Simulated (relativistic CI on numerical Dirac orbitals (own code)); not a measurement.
## Forbidden lines of Rg VIII

Method of calculation: Dirac-Coulomb-Breit CI, orbitals from a KLI potential per configuration, QED by a radiative potential, unscaled Slater integrals (own radial code, finite nucleus).

Configuration list (outside the closed core [Xe] 4f14 5d10): 5f14 6s2 6p6 6d4, 5f14 6s2 6p6 6d3 7s, 5f14 6s2 6p6 6d3 6f, 5f14 6s2 6p6 6d2 7s 7p, 5f14 6s2 6p6 6d3 7p, 5f14 6s2 6p5 6d5, 5f14 6s2 6p6 6d2 6f 7s, 5f14 6s2 6p6 6d3 6g, 5f14 6s2 6p6 6d3 7d, 5f14 6s2 6p6 6d3 8s, 5f14 6s2 6p6 6d3 8p, 5f14 6s2 6p6 6d3 7f, 5f14 6s2 6p6 6d2 5g 7p, 5f13 6s2 6p6 6d5, 5f14 6s2 6p6 6d3 9p, 5f14 6s2 6p5 6d4 7s, 5f14 6s2 6p6 6d2 6g 7p, 5f13 6s2 6p6 6d4 7s, 5f14 6s 6p6 6d4 6f, 5f14 6s2 6p6 6d2 7s2, 5f14 6s2 6p6 6d 6f 7s2, 5f14 6s2 6p6 6d 7s2 7p, 5f14 6s2 6p6 6d 6g 7s2, 5f14 6s2 6p6 6d 7s2 7d, 5f14 6s2 6p6 6d2 6f2, 5f14 6s2 6p6 6d 6f2 7s, 5f14 6s2 6p6 6d 6f3, 5f14 6s2 6p6 6d 6f2 7p, 5f14 6s2 6p6 6d 6f2 6g, 5f14 6s2 6p6 6d 6f2 7d, 5f14 6s2 6p6 6d2 7p2, 5f14 6s2 6p6 6d 7s 7p2, 5f14 6s2 6p6 6d 6f 7p2, 5f14 6s2 6p6 6d 7p3, 5f14 6s2 6p6 6d 6g 7p2, 5f14 6s2 6p6 6d 7p2 7d. Double excitations out of closed p, d and f shells are left out; levels of such configurations are missing from the list, as are those of other unlisted configurations, and high levels can miss mixing partners. These lack a partner that the ground configuration has and come out too high: 5f14 6s2 6p6 6d3 8s, 5f14 6s2 6p6 6d3 8p, 5f14 6s2 6p6 6d3 7f, 5f14 6s2 6p6 6d3 9p, 5f14 6s2 6p5 6d4 7s.

| λ vac (nm) | Lower | Upper | Type | A (s⁻¹) | log gf |
| --- | --- | --- | --- | --- | --- |
| 97.628 | 5f14 6s2 6p6 6d4 3P_0 [1] | 5f14 6s2 6p6 6d3 7s 5F_2 [27] | E2 | 7.66e+02 | -6.26 |
| 132.96 | 5f14 6s2 6p6 6d4 5D_1 [2] | 5f14 6s2 6p6 6d3 7s 5F_1 [23] | E2 | 3.07e+02 | -6.61 |
| 218.80 | 5f14 6s2 6p6 6d4 5D_3 [5] | 5f14 6s2 6p6 6d4 3F_4 [17] | M1 | 1.52e+02 | -6.01 |
| 236.27 | 5f14 6s2 6p6 6d4 5D_3 [5] | 5f14 6s2 6p6 6d4 3F_2 [16] | M1 | 5.20e+02 | -5.66 |
| 272.75 | 5f14 6s2 6p6 6d4 3H_4 [8] | 5f14 6s2 6p6 6d4 3F_4 [20] | M1 | 3.43e+02 | -5.46 |
| 285.79 | 5f14 6s2 6p6 6d4 3F_4 [4] | 5f14 6s2 6p6 6d4 3F_3 [14] | M1 | 2.28e+02 | -5.71 |
| 287.61 | 5f14 6s2 6p6 6d4 3G_3 [9] | 5f14 6s2 6p6 6d4 3F_4 [20] | M1 | 1.89e+02 | -5.68 |
| 293.11 | 5f14 6s2 6p6 6d4 5D_1 [2] | 5f14 6s2 6p6 6d4 3F_2 [7] | M1 | 4.87e+02 | -5.50 |
| 294.07 | 5f14 6s2 6p6 6d4 3H_5 [11] | 5f14 6s2 6p6 6d4 1I_6 [24] | M1 | 2.65e+02 | -5.35 |
| 301.55 | 5f14 6s2 6p6 6d4 3F_2 [7] | 5f14 6s2 6p6 6d4 3F_3 [18] | M1 | 5.62e+02 | -5.27 |
| 324.07 | 5f14 6s2 6p6 6d4 5D_1 [2] | 5f14 6s2 6p6 6d4 5D_0 [6] | M1 | 1.10e+03 | -5.76 |
| 327.82 | 5f14 6s2 6p6 6d4 3G_3 [9] | 5f14 6s2 6p6 6d4 3F_3 [18] | M1 | 4.01e+02 | -5.35 |
| 332.97 | 5f14 6s2 6p6 6d4 3H_6 [12] | 5f14 6s2 6p6 6d4 1I_6 [24] | M1 | 2.08e+02 | -5.35 |
| 337.29 | 5f14 6s2 6p6 6d4 5D_2 [3] | 5f14 6s2 6p6 6d4 3P_1 [10] | M1 | 4.18e+02 | -5.67 |
| 353.93 | 5f14 6s2 6p6 6d4 3F_4 [4] | 5f14 6s2 6p6 6d4 3H_5 [11] | M1 | 1.83e+02 | -5.42 |
| 373.59 | 5f14 6s2 6p6 6d4 3H_4 [8] | 5f14 6s2 6p6 6d4 3F_4 [17] | M1 | 3.50e+02 | -5.18 |
| 389.45 | 5f14 6s2 6p6 6d4 5D_2 [3] | 5f14 6s2 6p6 6d4 3G_3 [9] | M1 | 1.61e+02 | -5.59 |
| 469.15 | 5f14 6s2 6p6 6d4 3P_0 [1] | 5f14 6s2 6p6 6d4 5D_1 [2] | M1 | 2.77e+02 | -5.56 |
| 479.95 | 5f14 6s2 6p6 6d4 3F_4 [4] | 5f14 6s2 6p6 6d4 3H_4 [8] | M1 | 2.56e+02 | -5.10 |
| 480.04 | 5f14 6s2 6p6 6d4 5D_3 [5] | 5f14 6s2 6p6 6d4 3G_3 [9] | M1 | 1.93e+02 | -5.33 |

Terms are leading LS components. Brackets give the number of a level in order of energy, since labels repeat. The list gives strong lines, with weight on those to low levels, among the lowest 400 of 10189 levels, so that lines to higher ones, which can be the strongest, are missing. Levels whose partners in the same complex of configurations lie outside the list can be far off, and so can their lines. Rates are taken at the computed energies, electric ones in the length gauge.

At this charge configurations can still be misplaced by up to about 7 % of their energy. Terms inside the open d or f shell come out 10 to 20 % too wide with unscaled integrals. Levels and lines within the n = 5 or 6 shells can be off by up to 10 % or somewhat more, and those that change n by about 2 %, since core polarisation is missing.

LS names give the leading component of a level, which can be under half, so a name can repeat, a term be missing and a line seem to break the LS rules.

The calculation behind this took 24 s of wall time on one thread of Arm Neoverse N1. The host was shared, so the time is rough.
